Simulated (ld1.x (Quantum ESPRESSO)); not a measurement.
## What one change does to a pseudopotential (Pu, ultrasoft)

ld1.x (Quantum ESPRESSO) 7.5 input, shortened:

```
&input
   title='Pu', zed=94., rel=1, dft='REVPBE', iswitch=3,
   config='[Rn] 5f6 6d0 7s2 7p0'
 /
 &inputp
   pseudotype=3, tm=.true., lloc=-2, rcloc=2.60,
   nlcc=.true., new_core_ps=.true., rcore=1.55,
   which_augfun='PSQ', rmatch_augfun_nc=.true.
 /
8
6S  1  0   2.00   0.00  2.05  2.30  0.0
7S  2  0   2.00   0.00  2.05  2.30  0.0
6P  2  1   6.00   0.00  2.30  2.55  0.0
7P  3  1   0.00   0.00  2.30  2.55  0.0
6D  3  2   0.00   0.00  3.20  3.50  0.0
6D  3  2   0.00   0.55  3.20  3.50  0.0
5F  4  3   6.00   0.00  1.70  2.05  0.0
5F  4  3   0.00   4.30  1.70  2.05  0.0
 &test
   configts(1)='5f6 6s2 6p6 6d0 7s2 7p0'
 /
```

Change: waves 6s (bound): rcut 1.84, rcutus 1.94 bohr; 7s (bound): rcut 1.84, rcutus 1.94 bohr.

Cutoffs: the cutoffs (Ry, on a coarse ladder) from which the occupation-weighted sum of valence levels, in a spherical-Bessel basis at the reference potential, stays within 10 and 1 mRy of its value at 400 Ry; they do not see the model core or the augmentation charge, which bear on the density cutoff. Errors are all-electron minus pseudo energies relative to the spin-unpolarised reference configuration.

Q: What does the change do?

A: The potential gets neither clearly harder nor softer (35 Ry and 55 Ry → 35 Ry and 55 Ry); the f channel sets the loose cutoff, while the largest relative change is in s, which becomes harder; of the 7 tests that both files solve, the error grows in 0 and shrinks in 2 by more than 15 % and 0.3 meV (median size 18.4 → 10.8 meV); the range in which the s phases agree narrows (upper end at the end of the scan → 2.5); neither file shows a bound ghost.

```tsv
quantity	base	changed
cutoff, loose	35 Ry	35 Ry
cutoff, tight	55 Ry	55 Ry
loose cutoff by channel (10 mRy a level)	s 10 Ry, p 10 Ry, f 30 Ry	s 12 Ry, p 10 Ry, f 30 Ry
bound ghosts	none	none
error for 5f6 6s2 6p6 6d0 7s1 7p0, meV [ΔE 6.23 eV]	-5.7	-5.2
error for 5f6 6s2 6p6 6d0 7s0 7p0, meV [ΔE 17.82 eV]	-18	-11
error for 5f5 6s2 6p6 6d0 7s0 7p0, meV [ΔE 39.42 eV]	-187	-153
error for 5f6 6s2 6p6 6d1 7s1 7p0, meV [ΔE 2.54 eV]	-7.4	-6.4
error for 5f5 6s2 6p6 6d1 7s1 7p0, meV [ΔE 8.70 eV]	+99	+101
error for 5f6 6s1 6p6 6d0 7s2 7p0, meV [ΔE 54.04 eV]	-191	-191
error for 5f6 6s2 6p6 6d0 7s1.5 7p0, meV [ΔE 2.49 eV]	-2.5	-2.5
s: phases at 3.81 bohr within 0.05 rad from the reference energy up to (Ry; the scan ends near 5)	to the end of the scan	2.5
p: phases at 3.81 bohr within 0.05 rad from the reference energy up to (Ry; the scan ends near 5)	3.2	3.2
d: phases at 3.81 bohr within 0.05 rad from the reference energy up to (Ry; the scan ends near 5)	1.6	1.6
f: phases at 3.81 bohr within 0.05 rad from the reference energy up to (Ry; the scan ends near 5)	0.7	0.7
lowest overlap eigenvalue by channel	s 0.07, p 0.13, d 0.73, f 0.74	s 0.23, p 0.13, d 0.73, f 0.74
```

Of two timed runs behind this, the shorter took 3.6 s of wall time and the longer 5.2 s, on one thread (processor not recorded).
